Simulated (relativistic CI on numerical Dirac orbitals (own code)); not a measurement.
**Calculated levels, Hs VIII**

Calculated at this level of theory: Dirac-Coulomb-Breit CI, orbitals from a KLI potential per configuration, model QED (radiative potential, 1s self-energy scaled to tabulated hydrogen-like ionisation energies), unscaled Slater integrals (own radial code, finite nucleus).

CI space (outside the closed core [Xe] 4f14 5d10 6s2): 5f¹⁴6p⁶6d, 5f¹⁴6p⁶7s, 5f¹⁴6p⁶6f, 5f¹⁴6p⁶7p, 5f¹⁴6p⁵6d², 5f¹⁴6p⁶6g, 5f¹⁴6p⁶7d, 5f¹⁴6p⁶8s, 5f¹³6p⁶6d², 5f¹⁴6p⁶8p, 5f¹⁴6p⁶5g, 5f¹³6p⁶6d7s. Double excitations out of closed p, d and f shells are left out; levels of such configurations are missing from the list, as are those of other unlisted configurations, and high levels can miss mixing partners.

The lowest level is 5f¹⁴6p⁶6d ²D3/2, with 100 % of that term; Hund's rules for 5f¹⁴6p⁶6d give ²D with J = 3/2, in agreement.

```
No.  Configuration  Term     J  E (cm⁻¹)    %  Next component (%)          jj configuration (%)
  1      5f¹⁴6p⁶6d    ²D   3/2         0  100                                       6d3/2 (100)
  2      5f¹⁴6p⁶6d    ²D   5/2     22789  100                                       6d5/2 (100)
  3      5f¹⁴6p⁶7s    ²S   1/2     80422  100                                          7s (100)
  4      5f¹⁴6p⁶7p   ²P°   1/2    164025   99    1 5f¹⁴6p⁵6d² ²P°                    7p1/2 (99)
  5      5f¹⁴6p⁶7p   ²P°   3/2    228650  100                                       7p3/2 (100)
  6      5f¹⁴6p⁶6f   ²F°   5/2    305875   88   10 5f¹⁴6p⁵6d² ²F°                    6f5/2 (88)
  7     5f¹⁴6p⁵6d²   ⁴D°   1/2    308228   90               8 ²P°          6p3/2^3 6d3/2^2 (82)
  8     5f¹⁴6p⁵6d²   ⁴D°   3/2    309205   56              20 ⁴F°          6p3/2^3 6d3/2^2 (90)
  9      5f¹⁴6p⁶6f   ²F°   7/2    309554   89    8 5f¹⁴6p⁵6d² ²F°                    6f7/2 (89)
 10     5f¹⁴6p⁵6d²   ⁴F°   5/2    317243   42              24 ⁴D°          6p3/2^3 6d3/2^2 (79)
 11     5f¹⁴6p⁵6d²   ⁴G°   7/2    323306   37              25 ²G°          6p3/2^3 6d3/2^2 (82)
 12     5f¹⁴6p⁵6d²   ⁴P°   5/2    327824   34              33 ⁴D°      6p3/2^3 6d3/2 6d5/2 (82)
 13     5f¹⁴6p⁵6d²   ⁴P°   3/2    333912   34              17 ⁴D°          6p3/2^3 6d3/2^2 (63)
 14     5f¹⁴6p⁵6d²   ⁴D°   7/2    335334   52              25 ⁴F°      6p3/2^3 6d3/2 6d5/2 (70)
 15     5f¹⁴6p⁵6d²   ⁴G°   9/2    335397   67              16 ⁴F°      6p3/2^3 6d3/2 6d5/2 (94)
 16     5f¹⁴6p⁵6d²   ²F°   5/2    339416   36              27 ⁴P°      6p3/2^3 6d3/2 6d5/2 (83)
 17     5f¹⁴6p⁵6d²   ²D°   3/2    341091   45              26 ⁴D°      6p3/2^3 6d3/2 6d5/2 (77)
 18      5f¹⁴6p⁶7d    ²D   3/2    341583  100                                       7d3/2 (100)
 19     5f¹⁴6p⁵6d²   ⁴G°  11/2    342197   62              32 ²H°      6p3/2^3 6d3/2 6d5/2 (74)
 20     5f¹⁴6p⁵6d²   ²G°   7/2    346331   36              26 ²F°      6p3/2^3 6d3/2 6d5/2 (73)
 21     5f¹⁴6p⁵6d²   ²P°   1/2    349364   27              27 ⁴P°      6p3/2^3 6d3/2 6d5/2 (84)
 22      5f¹⁴6p⁶7d    ²D   5/2    350345  100                                       7d5/2 (100)
 23     5f¹³6p⁶6d²   ²F°   7/2    353245   16   16 5f¹⁴6p⁵6d² ⁴D°          5f7/2^7 6d3/2^2 (50)
 24     5f¹³6p⁶6d²   ⁴F°   5/2    355684   21              18 ⁴D°          5f7/2^7 6d3/2^2 (60)
 25     5f¹³6p⁶6d²   ⁴P°   3/2    355995   19   14 5f¹⁴6p⁵6d² ²D°          5f7/2^7 6d3/2^2 (47)
 26     5f¹³6p⁶6d²   ²I°  11/2    357243   34              25 ⁴I°          5f7/2^7 6d3/2^2 (80)
 27     5f¹³6p⁶6d²   ²G°   9/2    357408   19   17 5f¹⁴6p⁵6d² ⁴F°          5f7/2^7 6d3/2^2 (60)
 28     5f¹⁴6p⁵6d²   ²D°   5/2    357802   37   15 5f¹³6p⁶6d² ⁴D°      6p3/2^3 6d3/2 6d5/2 (54)
 29      5f¹⁴6p⁶8s    ²S   1/2    358288  100                                          8s (100)
 30     5f¹⁴6p⁵6d²   ²F°   7/2    358348   32              19 ⁴D°      6p3/2^3 6d3/2 6d5/2 (64)
 31     5f¹⁴6p⁵6d²   ²G°   9/2    361177   26              24 ⁴F°          5f7/2^7 6d3/2^2 (35)
 32     5f¹⁴6p⁵6d²   ²H°  11/2    362689   57              24 ⁴G°          6p3/2^3 6d5/2^2 (61)
 33     5f¹⁴6p⁵6d²   ⁴S°   3/2    363484   20              20 ²D°      6p3/2^3 6d3/2 6d5/2 (61)
 34     5f¹⁴6p⁵6d²   ²D°   5/2    366083   44              18 ⁴D°          6p3/2^3 6d5/2^2 (62)
 35     5f¹³6p⁶6d²   ²D°   3/2    370144   31   29 5f¹⁴6p⁵6d² ²D°      5f7/2^7 6d3/2 6d5/2 (44)
 36     5f¹⁴6p⁵6d²   ²F°   7/2    373401   51              25 ⁴D°          6p3/2^3 6d5/2^2 (78)
 37     5f¹³6p⁶6d²   ²F°   5/2    373710   41   28 5f¹⁴6p⁵6d² ²F°      5f7/2^7 6d3/2 6d5/2 (52)
 38     5f¹⁴6p⁵6d²   ²G°   9/2    374075   52              22 ²H°      6p3/2^3 6d3/2 6d5/2 (43)
 39     5f¹⁴6p⁵6d²   ²P°   1/2    374884   41              19 ²S°          6p3/2^3 6d5/2^2 (71)
 40     5f¹³6p⁶6d²   ⁴F°   9/2    376454   50              16 ⁴G°      5f7/2^7 6d3/2 6d5/2 (73)
 41     5f¹³6p⁶6d²   ⁴D°   7/2    376821   44              19 ²G°      5f7/2^7 6d3/2 6d5/2 (89)
 42     5f¹³6p⁶6d²   ⁴I°  13/2    377484   65              23 ²I°     5f7/2^7 6d3/2 6d5/2 (100)
 43     5f¹³6p⁶6d²   ⁴S°   3/2    378864   26              20 ²D°      5f7/2^7 6d3/2 6d5/2 (87)
 44     5f¹³6p⁶6d²   ⁴F°   7/2    379007   30              17 ²F°          5f7/2^7 6d3/2^2 (54)
 45     5f¹³6p⁶6d²   ⁴D°   1/2    379425   29              24 ²P°      5f7/2^7 6d3/2 6d5/2 (78)
 46     5f¹³6p⁶6d²   ⁴H°  11/2    380420   53              23 ⁴G°      5f7/2^7 6d3/2 6d5/2 (98)
 47     5f¹³6p⁶6d²   ²P°   1/2    383298   51   33 5f¹⁴6p⁵6d² ²P°      5f7/2^7 6d3/2 6d5/2 (61)
 48     5f¹³6p⁶6d²   ⁴P°   5/2    383316   29              15 ²F°      5f7/2^7 6d3/2 6d5/2 (62)
 49     5f¹³6p⁶6d²   ²K°  15/2    384541   57              43 ⁴I°      5f7/2^7 6d3/2 6d5/2 (94)
 50     5f¹³6p⁶6d²   ²H°   9/2    384839   24              20 ²G°      5f7/2^7 6d3/2 6d5/2 (90)
 51     5f¹³6p⁶6d²   ²G°   7/2    385319   44              27 ²F°      5f7/2^7 6d3/2 6d5/2 (54)
 52     5f¹³6p⁶6d²   ²D°   5/2    387399   48              19 ⁴G°      5f7/2^7 6d3/2 6d5/2 (49)
 53     5f¹³6p⁶6d²   ⁴G°  11/2    388446   41              38 ²H°      5f7/2^7 6d3/2 6d5/2 (87)
 54     5f¹³6p⁶6d²   ²S°   1/2    389377   30              29 ²P°  5f5/2^5 5f7/2^8 6d3/2^2 (67)
 55     5f¹³6p⁶6d²   ²F°   5/2    389936   48              23 ⁴F°      5f7/2^7 6d3/2 6d5/2 (83)
 56     5f¹³6p⁶6d²   ²P°   3/2    390619   34              30 ⁴F°  5f5/2^5 5f7/2^8 6d3/2^2 (60)
 57     5f¹³6p⁶6d²   ⁴I°   9/2    392329   57              39 ²H°  5f5/2^5 5f7/2^8 6d3/2^2 (87)
 58     5f¹³6p⁶6d²   ²P°   3/2    392702   41              23 ²D°      5f7/2^7 6d3/2 6d5/2 (65)
 59     5f¹³6p⁶6d²   ⁴H°  13/2    392909   58              36 ²I°      5f7/2^7 6d3/2 6d5/2 (72)
 60     5f¹³6p⁶6d²   ⁴H°   7/2    393067   41              32 ²G°  5f5/2^5 5f7/2^8 6d3/2^2 (84)
 61     5f¹³6p⁶6d²   ²F°   7/2    393712   41   13 5f¹⁴6p⁵6d² ²F°      5f7/2^7 6d3/2 6d5/2 (51)
 62      5f¹⁴6p⁶8p   ²P°   1/2    394175   84   10 5f¹³6p⁶6d² ²P°                    8p1/2 (84)
 63     5f¹³6p⁶6d²   ²D°   5/2    394634   42   19 5f¹⁴6p⁵6d² ²D°          5f7/2^7 6d5/2^2 (36)
 64     5f¹³6p⁶6d²   ⁴F°   9/2    395762   45              29 ²G°      5f7/2^7 6d3/2 6d5/2 (83)
 65     5f¹³6p⁶6d²   ²G°   9/2    398218   49              27 ⁴G°      5f7/2^7 6d3/2 6d5/2 (72)
 66     5f¹³6p⁶6d²   ²G°   7/2    400064   40              18 ⁴D°      5f7/2^7 6d3/2 6d5/2 (79)
 67     5f¹³6p⁶6d²   ²D°   5/2    400077   40              18 ⁴D°      5f7/2^7 6d3/2 6d5/2 (61)
 68     5f¹³6p⁶6d²   ²H°  11/2    400160   49              40 ⁴G°      5f7/2^7 6d3/2 6d5/2 (68)
 69     5f¹³6p⁶6d²   ²F°   7/2    403240   23              21 ⁴D°      5f7/2^7 6d3/2 6d5/2 (44)
 70     5f¹⁴6p⁵6d²   ²P°   3/2    403785   24   13 5f¹³6p⁶6d² ²P°          6p3/2^3 6d5/2^2 (39)
```

Energies count from the lowest computed level; ° marks odd parity. Filled j subshells are mostly left out of the jj labels.

The mean weight of the leading LS term, summed over parents, in these 70 levels is 50 %, and that of the leading jj configuration (from the same eigenvectors) 73 %, so jj coupling describes them better and the LS labels are nominal.

At this charge configurations can still be misplaced by up to about 7 % of their energy. Levels and lines within the n = 5 or 6 shells can be off by up to 10 % or somewhat more, and those that change n by about 2 %, since core polarisation is missing. Levels that differ in their count of f electrons can be misplaced by several ten thousand cm⁻¹, since the correlation energy of f electrons is missing or only estimated; rates across such gaps can be off by orders of magnitude.

LS names give the leading component of a level, which can be under half, so a name can repeat, a term be missing and a line seem to break the LS rules.

Cost: the run behind this took 1.8 s of wall time on one thread of Arm Neoverse V1. The host was shared with other jobs.
